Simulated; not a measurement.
Problem. These are the eigenvalues of the occupied orbitals of an atom or ion with whole-number occupations (Ry). Method: scalar-relativistic Kohn-Sham, r2SCAN, spin-polarised, spherical densities, finite nucleus; meta-GGA in the generalised Kohn-Sham scheme; Fermi nuclear charge, rms radius of each element as measured or else 0.836 A^(1/3) + 0.57 fm; computed with a radial shooting solver on a logarithmic mesh with Libxc functionals.

1s up: -13130.94
1s down: -13130.94
2s up: -2640.729
2s down: -2640.719
2p up: -2022.373
2p down: -2022.364
3s up: -703.6511
3s down: -703.6491
3p up: -537.5930
3p down: -537.5908
3d up: -430.4694
3d down: -430.4632
4s up: -198.4478
4s down: -198.4402
4p up: -144.5446
4p down: -144.5390
4d up: -103.5656
4d down: -103.5581
4f up: -64.69908
4f down: -64.69128
5s up: -50.07523
5s down: -50.05399
5p up: -32.43549
5p down: -32.41796
5d up: -17.70749
5d down: -17.69169
6s up: -8.78947
6s down: -8.73154
6p up: -4.28111
5f up: -4.15245
6p down: -4.14734
5f down: -4.12219
7s up: -1.04324
6d up: -0.92150
6d down: -0.70842
7d up: -0.05143

Which element is it, and in what charge state? The configuration may be excited. Open shells, if any, are filled with parallel spins first.

Solution. Z = 109, meitnerium, charge 0: Mt in [Rn] 5f14 6d7 7s1 7d1. The list shows which subshells hold electrons but not how many an open one holds; the 1s level, -6565.5 hartree, gives Z - s = 114.6 by -(Z - s)^2/2, which with screening and relativity narrows Z to a few neighbours, and the depths of the outer levels then fix element, charge and occupations together.

The calculation behind this needed 1.4 s on one thread (processor not recorded).
